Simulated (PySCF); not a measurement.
Compound: [OsCp(CO)2(PH3)]+, C7H8O2OsP (charge +1 and singlet state).
Geometry (PBE0-D3(BJ)/def2-SVP, Å), atoms numbered from 1 in this order:
```xyz
19
C7H8O2OsP angstrom
Os     0.1313    0.2754   -0.3698
C     -1.0764    0.3624    1.5557
C     -0.0452    1.3616    1.5956
C      1.2143    0.7018    1.5589
C      0.9772   -0.7137    1.4958
C     -0.4346   -0.9091    1.5031
H     -2.1491    0.5411    1.6139
H     -0.1995    2.4381    1.6685
H      2.1895    1.1869    1.5996
H      1.7362   -1.4947    1.5013
H     -0.9417   -1.8746    1.4840
C      1.6865    0.3771   -1.4695
O      2.6521    0.4487   -2.0698
C     -0.7190    1.6413   -1.3930
O     -1.2389    2.4926   -1.9432
P     -0.7711   -1.3645   -1.7782
H     -2.1465   -1.6553   -1.6109
H     -0.2130   -2.6618   -1.6803
H     -0.7149   -1.1599   -3.1771
```

Method used: PySCF, PBE0-D3(BJ)/def2-SVP geometry optimisation, gas phase, def2 core potentials past Kr.

(1) Which atoms are bound to Os1, and at what distances?

(2) List the angles at Os1, the widest 15.

(3) Describe the arrangement about Os1 in numbers.

(4) What are the other bond lengths?

(5) Give some angles away from the centre.

(6) What are the rotational constants (commonest isotopes, rigid rotor)?

## Answers

(1) 8 atoms: C14 1.907 Å, C12 1.907 Å, C3 2.253 Å, C4 2.253 Å, C2 2.275 Å, C5 2.275 Å, C6 2.287 Å, P16 2.342 Å. The nearest atom not counted as bound is H8, at 2.99 Å (others tie with it).

(2) 
```json
{"angle": "C2–Os1–C12", "degrees": "156.8", "distance of the outer atoms (Å)": "4.10"}
{"angle": "C5–Os1–C14", "degrees": "156.6", "distance of the outer atoms (Å)": "4.09"}
{"angle": "C4–Os1–P16", "degrees": "146.4", "distance of the outer atoms (Å)": "4.40"}
{"angle": "C3–Os1–P16", "degrees": "146.3", "distance of the outer atoms (Å)": "4.40"}
{"angle": "C6–Os1–C12", "degrees": "134.5", "distance of the outer atoms (Å)": "3.87"}
{"angle": "C6–Os1–C14", "degrees": "134.4", "distance of the outer atoms (Å)": "3.87"}
{"angle": "C3–Os1–C12", "degrees": "122.8", "distance of the outer atoms (Å)": "3.66"}
{"angle": "C4–Os1–C14", "degrees": "122.6", "distance of the outer atoms (Å)": "3.65"}
{"angle": "C5–Os1–P16", "degrees": "109.4", "distance of the outer atoms (Å)": "3.77"}
{"angle": "C2–Os1–P16", "degrees": "109.3", "distance of the outer atoms (Å)": "3.77"}
{"angle": "C5–Os1–C12", "degrees": "101.1", "distance of the outer atoms (Å)": "3.24"}
{"angle": "C2–Os1–C14", "degrees": "101.0", "distance of the outer atoms (Å)": "3.23"}
{"angle": "C4–Os1–C12", "degrees": "95.3", "distance of the outer atoms (Å)": "3.08"}
{"angle": "C3–Os1–C14", "degrees": "95.0", "distance of the outer atoms (Å)": "3.08"}
{"angle": "C6–Os1–P16", "degrees": "92.0", "distance of the outer atoms (Å)": "3.33"}
```

(3) Angles from 36.4° to 156.8°. Some of the bound atoms are bonded to each other. The Os–C distances aren't all alike: 1.907 to 2.287 Å.

(4) C2–C3, C4–C5 1.437 Å; C2–C6, C3–C4, C5–C6 1.424 Å; C12–O13, C14–O15 1.139 Å. (A selection.)

(5) Os1–C2–C3 70.7°, C3–C2–C6 107.4°, C2–C6–C5 108.9°, Os1–C12–O13 176.6°, Os1–C14–O15 176.4°.

(6) A = 980.2, B = 742.3, C = 739.4 MHz: a near-prolate asymmetric top.

Point group: Cs (tolerance 0.08 Å). Charge +1, singlet. No frequency check.

The PBE0-D3(BJ)/def2-SVP geometry optimisation behind this (19 atoms in its input) needed 15 min of wall time on one thread of Arm Neoverse N1, with a peak memory of 1.1 GiB. The host was shared, so the time is rough.
